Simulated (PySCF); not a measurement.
Isomers of C5H10O2. Method: TDDFT CAM-B3LYP/def2-SVPD, vertical, gas phase, core orbitals frozen in the response in PySCF 2.14.0, density-fitted response routines. Geometries: GFN2-xTB; one conformer of each isolated species. Triplets are in the Tamm–Dancoff approximation.

Question: Rank by computed lowest singlet excitation energy, highest first.
A. `COCOC1CC1`
B. `COCCCC=O`
C. `CC(C)(C)C(=O)O`
D. `COC(=O)C(C)C`

Answer: A (7.60 eV), D (5.98 eV), C (5.85 eV), B (4.39 eV).

```
        SMILES  S1 (eV)  first f ≥ 0.01 (nm)  gap (eV)  f (S1)  LUMO (eV)    S1 mainly
     COCOC1CC1     7.60                  163     10.41   0.010       1.44    H→L (75%)
  COC(=O)C(C)C     5.98                  150     10.65   0.002       1.19  H→L+1 (84%)
CC(C)(C)C(=O)O     5.85                  168     10.42   0.001       0.95  H→L+1 (94%)
      COCCCC=O     4.39                  170      9.37   0.000       0.54    H→L (58%)
```

H and L stand for HOMO and LUMO.

- `COCOC1CC1`: Löwdin shares by element: HOMO carbon 45% or more, oxygen 36% or more (atoms not listed hold the other 18%); LUMO carbon 30% or more, oxygen 7% or more, hydrogen 6% or more (atoms not listed hold the other 57%).
- `COC(=O)C(C)C`: S1 has the pattern of n→π* at C=O.
- `CC(C)(C)C(=O)O`: S1 has the pattern of n→π* at C=O.
- `COCCCC=O`: Löwdin shares by element: HOMO oxygen 57%, carbon 15% or more (atoms not listed hold the other 28%); LUMO carbon 50% or more, oxygen 35% or more, hydrogen 7% or more.

Cost: 4 timed runs behind this (TDDFT CAM-B3LYP/def2-SVPD; inputs of 17 atoms) needed 54 to 88 s of wall time each, on one thread of Intel Xeon Platinum 8259CL (where recorded). Some hosts were shared with other jobs.
